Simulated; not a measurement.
# Nudged elastic band run: CH₇O₃Si

input.yaml

```yaml
crystal:
  periodic: [false, false, false]
  atoms:
    - { symbol: Si, position_ang: [0.553576, 0.094238, -0.077955] }
    - { symbol: H, position_ang: [1.775009, 0.654721, 0.509949] }
    - { symbol: O, position_ang: [0.669392, -0.144832, -1.696898] }
    - { symbol: H, position_ang: [0.786047, -1.042207, -1.997601] }
    - { symbol: O, position_ang: [-0.613028, 1.215004, 0.217198] }
    - { symbol: H, position_ang: [-1.410003, 1.171438, -0.305976] }
    - { symbol: O, position_ang: [0.196764, -1.383066, 0.550099] }
    - { symbol: H, position_ang: [0.019741, -1.43736, 1.488559] }
    - { symbol: C, position_ang: [-0.751109, -0.218843, 3.393529] }
    - { symbol: H, position_ang: [-1.487066, -0.95556, 3.696666] }
    - { symbol: H, position_ang: [0.171943, -0.126145, 3.95538] }
    - { symbol: H, position_ang: [-1.003966, 0.524011, 2.645348] }
magnetization:
  spin_polarized: true
  initial_magnetization: 1
basis:
  gaussian: { orbitals: def2-SVP }
hamiltonian:
  xc: { name: BHLYP }
  dispersion: d4
neb:
  order_check: false
  images: 1
  f_tol: 0.05
  max_iterations: 60
  climbing: false
  final_atoms:
    - { symbol: Si, position_ang: [-0.12196764, -0.34854798, -0.48510701] }
    - { symbol: H, position_ang: [-0.07982226, 0.08909781, 2.64934382] }
    - { symbol: O, position_ang: [1.41515858, -0.54797039, -1.0414939] }
    - { symbol: H, position_ang: [2.02698353, 0.17760642, -0.94438014] }
    - { symbol: O, position_ang: [-0.78731363, 0.94956346, -1.24951563] }
    - { symbol: H, position_ang: [-1.70814302, 1.14191677, -1.08968225] }
    - { symbol: O, position_ang: [-0.99473555, -1.68688612, -0.88364495] }
    - { symbol: H, position_ang: [-0.68140178, -2.53519237, -0.58019579] }
    - { symbol: C, position_ang: [-0.0482785, 0.2401498, 3.73018464] }
    - { symbol: H, position_ang: [-0.4128207, -0.65675011, 4.23434841] }
    - { symbol: H, position_ang: [0.97919384, 0.43898546, 4.0404088] }
    - { symbol: H, position_ang: [-0.67955288, 1.08942623, 3.99803202] }
  initial_path:
    images:
      - { positions_ang: [[0.553576, 0.094238, -0.077955], [1.775009, 0.654721, 0.509949], [0.669392, -0.144832, -1.696898], [0.786047, -1.042207, -1.997601], [-0.613028, 1.215004, 0.217198], [-1.410003, 1.171438, -0.305976], [0.196764, -1.383066, 0.550099], [0.019741, -1.43736, 1.488559], [-0.751109, -0.218843, 3.393529], [-1.487066, -0.95556, 3.696666], [0.171943, -0.126145, 3.95538], [-1.003966, 0.524011, 2.645348]] }
      - { positions_ang: [[-0.0251957, -0.02210919, -0.00461396], [0.00073207, 0.02413065, 1.7045641], [1.54667904, 0.0697257, -0.59061238], [1.92523131, -0.86164579, -0.68791386], [-0.91620204, 1.27660667, -0.5859019], [-1.85936903, 0.97573559, -0.78596155], [-0.7299136, -1.45793186, -0.51474806], [-1.1400661, -1.93210865, 0.27697355], [0.02211111, 0.06225824, 3.11388636], [-0.47637518, -0.84405894, 3.5166458], [1.07374949, 0.09357721, 3.46776416], [-0.51408136, 0.96721937, 3.46821575]] }
      - { positions_ang: [[-0.12196764, -0.34854798, -0.48510701], [-0.07982226, 0.08909781, 2.64934382], [1.41515858, -0.54797039, -1.0414939], [2.02698353, 0.17760642, -0.94438014], [-0.78731363, 0.94956346, -1.24951563], [-1.70814302, 1.14191677, -1.08968225], [-0.99473555, -1.68688612, -0.88364495], [-0.68140178, -2.53519237, -0.58019579], [-0.0482785, 0.2401498, 3.73018464], [-0.4128207, -0.65675011, 4.23434841], [0.97919384, 0.43898546, 4.0404088], [-0.67955288, 1.08942623, 3.99803202]] }
```

Command:

```bash
$ dft run input.yaml --threads 4 --pin off --max-ram 5120MiB --backend cpu --events-out ev --progress --plain --runs-dir out
```

Output, in part (warnings, iteration lines, the closing report on the highest movable image, with atoms numbered from 0):

```
NEB end point (image 0): max|allowed force component| = 2.740e-2 eV/Å (the criterion of neb.relax_end_points is 1.000e-2)
NEB end point (image 2): max|allowed force component| = 1.370e-2 eV/Å (the criterion of neb.relax_end_points is 1.000e-2)
NEB iter   1: max|band force component| = 4.969e0 eV/Å  barrier→ = 1.1726 eV  barrier← = 1.3404 eV  Δτ_max = 0.1917 Å  (90 SCF iters)
NEB iter   2: max|band force component| = 3.164e0 eV/Å  barrier→ = 1.1390 eV  barrier← = 1.3068 eV  Δτ_max = 0.1986 Å  (32 SCF iters)
NEB iter   3: max|band force component| = 2.317e0 eV/Å  barrier→ = 1.2525 eV  barrier← = 1.4203 eV  Δτ_max = 0.1970 Å  (32 SCF iters)
NEB iter   4: max|band force component| = 1.327e0 eV/Å  barrier→ = 1.1349 eV  barrier← = 1.3028 eV  Δτ_max = 0.2000 Å  (32 SCF iters)
NEB iter   5: max|band force component| = 3.542e-1 eV/Å  barrier→ = 0.9452 eV  barrier← = 1.1130 eV  Δτ_max = 0.1939 Å  (32 SCF iters)
NEB iter   6: max|band force component| = 4.440e-1 eV/Å  barrier→ = 0.8362 eV  barrier← = 1.0040 eV  Δτ_max = 0.0995 Å  (32 SCF iters)
NEB iter   7: max|band force component| = 5.635e-1 eV/Å  barrier→ = 0.7629 eV  barrier← = 0.9308 eV  Δτ_max = 0.0497 Å  (32 SCF iters)
NEB iter   8: max|band force component| = 8.416e-1 eV/Å  barrier→ = 0.7020 eV  barrier← = 0.8698 eV  Δτ_max = 0.1002 Å  (33 SCF iters)
NEB iter   9: max|band force component| = 8.897e-1 eV/Å  barrier→ = 0.5490 eV  barrier← = 0.7169 eV  Δτ_max = 0.1989 Å  (32 SCF iters)
NEB iter  10: max|band force component| = 1.194e0 eV/Å  barrier→ = 0.3799 eV  barrier← = 0.5478 eV  Δτ_max = 0.0996 Å  (32 SCF iters)
NEB iter  11: max|band force component| = 5.050e-1 eV/Å  barrier→ = 0.2599 eV  barrier← = 0.4277 eV  Δτ_max = 0.1956 Å  (31 SCF iters)
NEB iter  12: max|band force component| = 5.857e-1 eV/Å  barrier→ = 0.2429 eV  barrier← = 0.4107 eV  Δτ_max = 0.0999 Å  (32 SCF iters)
NEB iter  13: max|band force component| = 4.267e-1 eV/Å  barrier→ = 0.1964 eV  barrier← = 0.3642 eV  Δτ_max = 0.1001 Å  (33 SCF iters)
NEB iter  14: max|band force component| = 2.314e-1 eV/Å  barrier→ = 0.1779 eV  barrier← = 0.3458 eV  Δτ_max = 0.1000 Å  (33 SCF iters)
NEB iter  15: max|band force component| = 2.625e-1 eV/Å  barrier→ = 0.1704 eV  barrier← = 0.3383 eV  Δτ_max = 0.0496 Å  (35 SCF iters)
NEB iter  16: max|band force component| = 3.268e-1 eV/Å  barrier→ = 0.1866 eV  barrier← = 0.3544 eV  Δτ_max = 0.0250 Å  (33 SCF iters)
NEB iter  17: max|band force component| = 1.380e-1 eV/Å  barrier→ = 0.1730 eV  barrier← = 0.3408 eV  Δτ_max = 0.0499 Å  (34 SCF iters)
NEB iter  18: max|band force component| = 1.615e-1 eV/Å  barrier→ = 0.1670 eV  barrier← = 0.3348 eV  Δτ_max = 0.0252 Å  (35 SCF iters)
NEB iter  19: max|band force component| = 3.146e-1 eV/Å  barrier→ = 0.1691 eV  barrier← = 0.3369 eV  Δτ_max = 0.0125 Å  (34 SCF iters)
NEB iter  20: max|band force component| = 2.017e-1 eV/Å  barrier→ = 0.1659 eV  barrier← = 0.3338 eV  Δτ_max = 0.0125 Å  (35 SCF iters)
NEB iter  21: max|band force component| = 1.531e-1 eV/Å  barrier→ = 0.1646 eV  barrier← = 0.3325 eV  Δτ_max = 0.0125 Å  (28 SCF iters)
NEB iter  22: max|band force component| = 1.012e-1 eV/Å  barrier→ = 0.1651 eV  barrier← = 0.3329 eV  Δτ_max = 0.0125 Å  (35 SCF iters)
NEB iter  23: max|band force component| = 7.143e-2 eV/Å  barrier→ = 0.1636 eV  barrier← = 0.3314 eV  Δτ_max = 0.0125 Å  (27 SCF iters)
NEB iter  24: max|band force component| = 8.036e-2 eV/Å  barrier→ = 0.1629 eV  barrier← = 0.3307 eV  Δτ_max = 0.0063 Å  (27 SCF iters)
NEB iter  25: max|band force component| = 7.285e-2 eV/Å  barrier→ = 0.1625 eV  barrier← = 0.3303 eV  Δτ_max = 0.0063 Å  (27 SCF iters)
NEB iter  26: max|band force component| = 5.393e-2 eV/Å  barrier→ = 0.1619 eV  barrier← = 0.3297 eV  Δτ_max = 0.0063 Å  (27 SCF iters)
NEB iter  27: max|band force component| = 2.123e-2 eV/Å  barrier→ = 0.1614 eV  barrier← = 0.3292 eV  Δτ_max = 0.0000 Å  (57 SCF iters)
Total energy: -15159.92743023 eV, -557.1170572931 hartree
Atom 0 at     0.207629    -0.091314    -0.088259 Å, force     0.016395     0.009514     0.012060 eV/Å
Atom 1 at     0.832455     0.138183     1.217100 Å, force     0.015777    -0.000367    -0.034426 eV/Å
Atom 2 at     1.254228     0.019421    -1.346529 Å, force    -0.005722     0.002591    -0.002190 eV/Å
Atom 3 at     1.603608    -0.792461    -1.703230 Å, force    -0.006761    -0.007180    -0.003420 eV/Å
Atom 4 at    -0.929637     1.079699    -0.232605 Å, force    -0.017108    -0.001066    -0.001253 eV/Å
Atom 5 at    -1.319820     1.216507    -1.092615 Å, force     0.011802     0.012549     0.012821 eV/Å
Atom 6 at    -0.414549    -1.614011    -0.194751 Å, force    -0.003922    -0.007679     0.010220 eV/Å
Atom 7 at    -1.031777    -1.910129     0.468006 Å, force     0.014307     0.002127     0.007083 eV/Å
Atom 8 at    -0.328845     0.078297     3.850281 Å, force    -0.010167    -0.002313    -0.009237 eV/Å
Atom 9 at    -0.714004    -0.933774     3.819578 Å, force     0.002840     0.013339     0.018088 eV/Å
Atom 10 at     0.686409     0.258975     4.181590 Å, force    -0.026277    -0.007210    -0.005732 eV/Å
Atom 11 at    -0.938396     0.902004     3.499733 Å, force     0.008838    -0.014306    -0.004014 eV/Å
Dipole moment:    -0.161365    -0.311028    -0.039066 e Å
```

The run converged. No image climbed, so the highest image needn't sit at the top of the path. A band with more images between the same ends climbed to 0.68 eV, so this one has probably stepped over the top. So few images can step over the top or miss a turn of the path.

Final band (atoms are numbered from 1 in the order of the input):

| image | path coordinate (Å) | energy (eV) | Si1–H2 (Å) | H2–C9 (Å) |
| --- | --- | --- | --- | --- |
| 0 | 0.00 | 0.000 | 1.47 | 3.93 |
| 1 | 3.13 | 0.161 | 1.47 | 2.88 |
| 2 | 6.26 | -0.168 | 3.17 | 1.09 |

Run time: 29 s on 4 threads of AMD EPYC 9R45 96-Core Processor (Zen 5), on a shared host, peak memory 0.35 GiB.
